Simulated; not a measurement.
`C=C[O][AlH][OH]` and `C=C[O][AlH2]` differ in one atom or group.

PBE0-D4/def2-TZVP geometries, multiplicity 1. Each molecule was computed in one conformer, which needn't be the lowest.

| property | `C=C[O][AlH][OH]` |
| --- | --- |
| HOMO energy (ωB97M-V/def2-TZVPP) / eV | -9.13 |
| HOMO energy (B3LYP/def2-TZVPP) / eV | -6.65 |
| HOMO–LUMO gap (PBE0/def2-TZVPP) / eV | 6.45 |
| HOMO–LUMO gap (PBE/def2-TZVPP) / eV | 4.49 |
| HOMO energy (PBE/def2-TZVPP) / eV | -5.69 |
| size of the dipole moment (ωB97M-V/def2-TZVPP) / D | 0.86 |

Q: What does the change do to each property? (An estimate is asked.)

A: the program gave:
```csv
property,`C=C[O][AlH2]`,shift
HOMO energy (ωB97M-V/def2-TZVPP) / eV,-9.02,0.11
HOMO energy (B3LYP/def2-TZVPP) / eV,-6.57,0.08
HOMO–LUMO gap (PBE0/def2-TZVPP) / eV,5.49,-0.96
HOMO–LUMO gap (PBE/def2-TZVPP) / eV,3.61,-0.88
HOMO energy (PBE/def2-TZVPP) / eV,-5.68,0.01
size of the dipole moment (ωB97M-V/def2-TZVPP) / D,1.04,0.18
```

With PBE0 the HOMO rises by 0.08 eV and the LUMO falls by 0.88 eV, so the gap narrows by about 0.96 eV. PBE moves the HOMO by 0.01 eV and ωB97M-V by 0.11 eV. Dipoles are sizes alone; their direction can turn.

B3LYP here is the variant with VWN-RPA as its local correlation; programs differ in this.

Positive LUMOs are unbound, so they and the gaps depend on the basis.

Wall-clock times of runs on species here (9 to 10 atoms): PBE0-D4/def2-TZVPP single point (2 runs), 2.4 to 3.2 s each on 2 to 4 threads; B97M-V/def2-TZVPP single point, 10 s on 2 threads; PBE0-D4/def2-TZVP relaxation (2 runs), 30 to 37 s each on 2 to 4 threads; PBE0-D4/def2-TZVP vibrational analysis, 2.1 min on 2 threads. The processor was Arm Neoverse V1. The hosts were shared, so the times are rough. The program was a development build.
